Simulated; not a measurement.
Reactions of C₃H₇NO (`NCCC=O`).

Computed with an electronic-structure code on PBE0-D4/def2-TZVP structures; ΔE is electronic, products minus reactants. CCSD(T)/CBS adds triple-zeta CCSD(T) − MP2 to the extrapolated MP2 energy (def2 sets, frozen cores). This one scheme is used for every species. Elements past krypton have def2 core potentials. For Sb outer-core shells are correlated without core-valence functions, which leaves a few kJ/mol of doubt a bond. Each species was taken in one conformer, which may not be the lowest.

Question: Order these by ΔE at CCSD(T)/CBS, lowest first. (Estimate.)
A. `NCCC=O` + H₂S → `O=CCS` + CH₃NH₂
B. `NCCC=O` → `COCC=N`
C. `NCCC=O` + `OC[SiH2]Cl` → `O=COC[SiH2]Cl` + `CCN`
D. `NCCC=O` + H₂O → `O=CO` + `CCN`
E. `NCCC=O` + `[OH][SbH2]` → `NC[O][SbH2]` + acetaldehyde

Answer: C (-55.3 kJ/mol), D (-41.0 kJ/mol), E (+10.9 kJ/mol), A (+20.6 kJ/mol), B (+71.9 kJ/mol).

Largest T1 diagnostic: 0.016, for `O=CO`.

Wall times of runs on species here: PBE0-D4/def2-TZVP vibrational analysis (12 runs), 0.8 s to 4.7 min each. They ran on 2 to 4 threads of various AMD EPYC, Arm Neoverse and Intel Xeon processors (where recorded). Some shared hosts; development build.
